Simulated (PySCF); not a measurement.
Someone meant to run MP2/def2-SVP (PySCF) on CN, charge +1, singlet, geometry from GFN2-xTB (a state made from the parent by changing its charge).

The PySCF input:
```python
from pyscf import gto, scf, mp

mol = gto.Mole()
mol.atom = '''
    C    -0.000000   -0.000000   -0.593373
    N     0.000000    0.000000    0.508605
'''
mol.basis = 'def2-svp'
mol.charge = 2
mol.spin = 0
mol.verbose = 5
mol.build()

mf = scf.RHF(mol)
mf.kernel()

pt = mp.MP2(mf)
pt.kernel()
print('E(MP2) = %.10f' % pt.e_tot)
```

The log (banner, timings and long lists left out):

```
Traceback (most recent call last):
  File "input.py", line 12, in <module>
  File "site-packages/pyscf/gto/mole.py", line 2604, in build
  File "site-packages/pyscf/gto/mole.py", line 2392, in nelec
RuntimeError: Electron number 11 and spin 0 are not consistent
Note mol.spin = 2S = Nalpha - Nbeta, not 2S+1
```

Problem. Diagnose this run.

Solution. The charge was typed as 2. The program stops before any SCF cycle: `RuntimeError: Electron number 11 and spin 0 are not consistent`. Mend: charge=1.
```diff
 mol.basis = 'def2-svp'
-mol.charge = 2
+mol.charge = 1
 mol.spin = 0
```
The mended run converges to -91.84647 Eh.
